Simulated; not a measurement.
Program: an electronic-structure code.

Input file:

```yaml
crystal:
  periodic: [false, false, false]
  atoms:
    - { symbol: Si, position_ang: [0.273296, -0.006492, 0.085014] }
    - { symbol: Si, position_ang: [0.302392, 0.013985, 2.441592] }
    - { symbol: H, position_ang: [-1.031785, -0.427984, 3.002866] }
    - { symbol: H, position_ang: [1.346765, -0.930964, 2.972637] }
    - { symbol: H, position_ang: [0.579088, 1.396395, 2.967596] }
    - { symbol: H, position_ang: [1.697715, -0.007077, -0.405785] }
    - { symbol: H, position_ang: [-0.424529, 1.213406, -0.445089] }
    - { symbol: H, position_ang: [-0.413464, -1.246501, -0.415432] }
    - { symbol: Br, position_ang: [-3.578426, 0.161873, 0.956107] }
    - { symbol: H, position_ang: [-2.685253, -0.16664, 2.038793] }
basis:
  gaussian: { orbitals: def2-SVP }
hamiltonian:
  xc: pbe
  dispersion: d4
neb:
  order_check: false
  images: 9
  f_tol: 0.05
  max_iterations: 8
  final_atoms:
    - { symbol: Si, position_ang: [-0.54471589, 0.20160124, -0.68968977] }
    - { symbol: Si, position_ang: [-0.09782547, -0.25876355, 3.30158888] }
    - { symbol: H, position_ang: [-0.36516832, -0.72289876, 4.70514272] }
    - { symbol: H, position_ang: [1.0716482, -1.01794077, 2.73884949] }
    - { symbol: H, position_ang: [0.21670408, 1.21020715, 3.30615659] }
    - { symbol: H, position_ang: [0.42988339, 0.88073486, 0.22739589] }
    - { symbol: H, position_ang: [-0.19979638, 0.50218, -2.11802125] }
    - { symbol: H, position_ang: [-0.53317693, -1.27852578, -0.45172513] }
    - { symbol: Br, position_ang: [-2.6003643, 0.99095377, -0.27193768] }
    - { symbol: H, position_ang: [-1.31138938, -0.50754716, 2.45053926] }
  initial_path: idpp
  optimiser: quickmin
```

Command:

```bash
$ dft run input.yaml --threads 2 --pin off --max-ram 3072MiB --backend cpu --events-out ev --progress --plain --runs-dir out
```

Task: Does this input run?

Result: The input was rejected before any iteration.

```
Error: YAML parse error: error: line 36 column 14: unknown variant `quickmin`, expected one of quadratic_models, fire, lbfgs
  --> <input>:36:14
   |
34 |     - { symbol: H, position_ang: [-1.31138938, -0.50754716, 2.45053926] }
35 |   initial_path: idpp
36 |   optimiser: quickmin
   |              ^ unknown variant `quickmin`, expected one of quadratic_models, fire, lbfgs
```

Timing: the PBE-D4/def2-SVP path search behind this (10 atoms in its input) lasted 0.06 s of wall time on 2 threads of AMD EPYC 7R43 (Zen 3). The host was shared, and the program was a development build.
